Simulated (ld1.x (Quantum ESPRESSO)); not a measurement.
**Building the TM potential for francium (Fr) (PBEsol, scalar-relativistic).**

```
Element                 : francium (Fr)
Generator               : ld1.x (Quantum ESPRESSO) 7.5
Type                    : norm-conserving Troullier–Martins (Kleinman–Bylander form)
Functional              : PBEsol
Relativity              : scalar-relativistic
Frozen core             : [Rn]
Valence charge          : 1
Reference configuration : 6d0 7s0 7p1
Partial waves           : 7s (bound, empty): rc 4.84 bohr; 7p (bound): rc 5.46 bohr; 6d (bound, empty): rc 5.68 bohr
Local potential         : all-electron potential smoothed inside 3.88 bohr (lloc = -2)
Core correction         : none
```

- Cutoffs needed: 6 Ry and 6 Ry (the cutoffs (Ry, on a coarse ladder) from which the occupation-weighted sum of valence levels, in a spherical-Bessel basis at the reference potential, stays within 10 and 1 mRy of its value at 400 Ry)
- Ghost test: no extra level below or beside the all-electron valence levels (s, p, d, f tested) (spherical-Bessel basis up to 400 Ry, 20 bohr box)
- Largest excitation error: +229 meV (all-electron minus pseudo) for 6d1 7s0 7p0, out of 4 test configurations

The calculation behind this took 2.9 s (wall time) on one thread (processor not recorded).
